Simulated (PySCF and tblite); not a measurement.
C₇H₈FN, numbered as in [NH2:1][CH2:2][c:3]1[cH:4][cH:5][cH:6][c:7]([F:8])[cH:9]1.

Level: PBE0-D3(BJ)/def2-SVPD (IEF-PCM, chloroform)//PBE0-D3(BJ)/def2-SVP, thermal terms from GFN2-xTB, symmetry numbers and mirror pairs counted. Conformers within 3 kcal/mol (GFN2-xTB free energy) were kept, 8 at most. Couplings: B3LYP/pcSseg-1 with pcJ-1 on H, F (gas phase; spin-dipole term only for pairs with B, N, F, Si or P). Couplings are for ¹⁹F, ¹H. Programs: PySCF with density fitting and tblite.

Torsions listed: H1–N1–C2–C3, N1–C2–C3–C4. Of a mirror pair one member is shown.

| conformer | shape | weight % |
| --- | --- | --- |
| 1 | -171°, -156° | 43.9 |
| 2 | -69°, -28° | 28.6 |
| 3 | -58°, -88° | 27.5 |

Q: Give the couplings in each conformer and the averages at 298.15 K (pairs that fast motion interchanges averaged).

A: 
```
 coupling  pairs      1      2      3  average (Hz)
⁴J(H5,F8)      1    5.1    5.3    5.2           5.2
³J(H6,F8)      1    8.4    8.8    8.6           8.6
³J(F8,H9)      1   11.0    9.9    9.6          10.3
²J(H1,H1)      1   -9.9   -9.9  -11.3         -10.3
³J(H1,H2)      4    6.8    6.7   10.8           7.8
²J(H2,H2)      1  -17.2  -16.9  -15.8         -16.7
⁴J(H2,H4)      2   -1.0   -1.4   -0.3          -0.9
⁶J(H2,H6)      2   -1.1   -1.1   -0.4          -0.9
⁴J(H2,H9)      2   -1.4   -1.0   -0.2          -1.0
³J(H4,H5)      1    8.4    8.7    8.3           8.5
⁴J(H4,H6)      1    0.5    0.7    0.5           0.6
⁴J(H4,H9)      1    1.1    1.1    1.2           1.1
³J(H5,H6)      1    9.1    9.1    9.2           9.1
⁴J(H6,H9)      1    2.5    2.3    2.3           2.4
```

Computed couplings to fluorine can be off by tens of per cent at such levels.

The run behind this (17 atoms in its input) needed 5.6 min of wall time on one thread of Arm Neoverse V1. The host was shared with other jobs, which can slow a run.
